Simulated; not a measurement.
[closo-1-(vinyl)B5H4]2- (C2H7B5²⁻). Charge -2, multiplicity 1. Geometry B3LYP-D4/def2-SVPD, basis def2-TZVPD.

| run | HOMO (eV) | LUMO (eV) |
| --- | --- | --- |
| A | 4.47 | 6.29 |
| B | 1.65 | 7.19 |
| C | 3.79 | 6.17 |
| D | 2.76 | 6.58 |
| E | 4.49 | 5.74 |

LC-ωPBE has ω = 0.4 bohr⁻¹. A multiply charged anion in the gas phase is held together partly by the finite basis. Another isomer (singlet) lies 0.08 eV lower at PBE0-D4/def2-TZVPD; other spin states weren't run for this one.

Question: The runs used CAM-B3LYP, LC-ωPBE, PBE, PBE0, r2SCAN. Estimate which is which.

Answer: A r2SCAN (0 % exact exchange); B LC-ωPBE (range-separated); C PBE0 (25 % exact exchange); D CAM-B3LYP (range-separated); E PBE (0 % exact exchange). Exact exchange lowers occupied and raises empty levels; among semilocal functionals meta-GGAs tend to open the gap a little, and such runs are hard to tell apart. The gap grows from 1.25 eV (PBE) to 5.53 eV (LC-ωPBE). At r2SCAN-D4/def2-TZVPD, LC-ωPBE/def2-TZVPD, PBE0-D4/def2-TZVPD, CAM-B3LYP-D4/def2-TZVPD and others the highest occupied level of the charge -2 singlet lies above zero (up to 4.49 eV). The electron is either unbound and held by the finite basis, or the level is raised by self-interaction error.

Cost: 5 timed runs behind this (inputs of 14 atoms) took 6 to 8.5 s of wall time each (median 7 s), on 4 threads of Arm Neoverse V1. Among them: PBE0-D4/def2-TZVPD single point, 6.5 s; LC-wPBE/def2-TZVPD single point, 7 s; CAM-B3LYP-D4/def2-TZVPD single point, 8 s; r2SCAN-D4/def2-TZVPD single point, 8.5 s. This isn't a like-for-like benchmark. The hosts were shared with other jobs. The program was a development build.
